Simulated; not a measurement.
Reactions of `B[O][AlH][CH3]`.

Calculated with an electronic-structure code (gas phase, PBE0-D4/def2-TZVP geometries, no zero-point term in ΔE). CCSD(T)/CBS is the MP2 limit (def2-TZVPP, def2-QZVPP) plus CCSD(T) − MP2 in def2-TZVPP, frozen cores. This one scheme is used for every species. DFT in def2-TZVPP. For Ga, Ge outer-core shells are correlated without core-valence functions, which leaves a few kJ/mol of doubt a bond. Scalar relativity is left out up to krypton. Each species was taken in one conformer, which may not be the lowest.

```json
{"reaction": "`B[O][AlH][CH3]` + `[SH][GaH][Cl]` → `B[S][GaH][Cl]` + `[CH3][AlH][OH]`", "PBE-D4 (kJ/mol)": "49", "B2PLYP (kJ/mol)": "61", "MP2/CBS(def2) (kJ/mol)": "50", "CCSD(T)/CBS(def2) (kJ/mol)": "54"}
{"reaction": "`B[O][AlH][CH3]` + `[CH3][GeH3]` → `[CH3][AlH][CH2][GeH3]` + `BO`", "PBE-D4 (kJ/mol)": "125", "B2PLYP (kJ/mol)": "143", "MP2/CBS(def2) (kJ/mol)": "134", "CCSD(T)/CBS(def2) (kJ/mol)": "133"}
{"reaction": "`B[O][AlH][CH3]` → `OC[BH][AlH2]`", "PBE-D4 (kJ/mol)": "393", "B2PLYP (kJ/mol)": "428", "MP2/CBS(def2) (kJ/mol)": "438", "CCSD(T)/CBS(def2) (kJ/mol)": "419"}
{"reaction": "`B[O][AlH][CH3]` + CH₃SH → `B[O][AlH][CH2]S` + CH₄", "PBE-D4 (kJ/mol)": "-2", "B2PLYP (kJ/mol)": "0", "MP2/CBS(def2) (kJ/mol)": "-4", "CCSD(T)/CBS(def2) (kJ/mol)": "-3"}
{"reaction": "`B[O][AlH][CH3]` + `C=CN[SiH3]` → `BN([SiH3])C=C` + `[CH3][AlH][OH]`", "PBE-D4 (kJ/mol)": "6", "B2PLYP (kJ/mol)": "14", "MP2/CBS(def2) (kJ/mol)": "2", "CCSD(T)/CBS(def2) (kJ/mol)": "4"}
{"reaction": "`B[O][AlH][CH3]` + H₂O → `[CH3][AlH][OH]` + `BO`", "PBE-D4 (kJ/mol)": "-4", "B2PLYP (kJ/mol)": "-2", "MP2/CBS(def2) (kJ/mol)": "2", "CCSD(T)/CBS(def2) (kJ/mol)": "2"}
{"reaction": "`B[O][AlH][CH3]` + NH₃ → `B[O][AlH][NH2]` + CH₄", "PBE-D4 (kJ/mol)": "-90", "B2PLYP (kJ/mol)": "-101", "MP2/CBS(def2) (kJ/mol)": "-100", "CCSD(T)/CBS(def2) (kJ/mol)": "-98"}
{"reaction": "`B[O][AlH][CH3]` + `O[SiH2]S` → `BO[SiH2]S` + `[CH3][AlH][OH]`", "PBE-D4 (kJ/mol)": "10", "B2PLYP (kJ/mol)": "10", "MP2/CBS(def2) (kJ/mol)": "8", "CCSD(T)/CBS(def2) (kJ/mol)": "8"}
```

Largest T1 diagnostic: 0.014, for `BO`.

Wall times of runs on species here (3 to 13 atoms): PBE-D4/def2-TZVPP single point (18 runs), 0.25 to 4 s each on 2 to 4 threads, plus one NVIDIA H100 GPU for one of the runs; PBE0-D4/def2-TZVP vibrational analysis (16 runs), 0.8 s to 2.7 min each on 2 to 4 threads, plus one NVIDIA H100 GPU for 2 of the runs. They ran on various AMD EPYC, Arm Neoverse and Intel Xeon processors (where recorded). Some hosts and some GPUs were shared with other jobs. The program was a development build.
